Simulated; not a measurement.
Reactions of `O=C=NB(F)F`.

Isolated molecules relaxed with PBE0-D4/def2-TZVP; ΔE leaves out vibrations. CCSD(T)/CBS adds triple-zeta CCSD(T) − MP2 to the extrapolated MP2 energy (def2 sets, frozen cores). This one scheme is used for every species. One conformer a species, not always the lowest.

| reaction | HF/CBS(def2) (kJ/mol) | CCSD(T)/CBS(def2) (kJ/mol) |
| --- | --- | --- |
| `O=C=NB(F)F` + `N[SiH3]` → `FB(F)N[SiH3]` + `N=C=O` | -12 | -20 |
| `O=C=NB(F)F` + CH₃SH → `CSB(F)F` + `N=C=O` | 53 | 29 |
| `O=C=NB(F)F` + NH₃ → `NB(F)F` + `N=C=O` | -14 | -17 |
| `O=C=NB(F)F` + dimethylamine → `CN(C)B(F)F` + `N=C=O` | -14 | -30 |

Largest T1 diagnostic: 0.018, for `N=C=O`.

Wall-clock times of runs on species here: PBE0-D4/def2-TZVP vibrational analysis (10 runs), 7.5 s to 3.2 min each. They ran on 2 to 4 threads of various AMD EPYC, Arm Neoverse and Intel Xeon processors (where recorded), plus one NVIDIA H100 GPU for one of the runs. Some shared hosts and GPUs; development build.
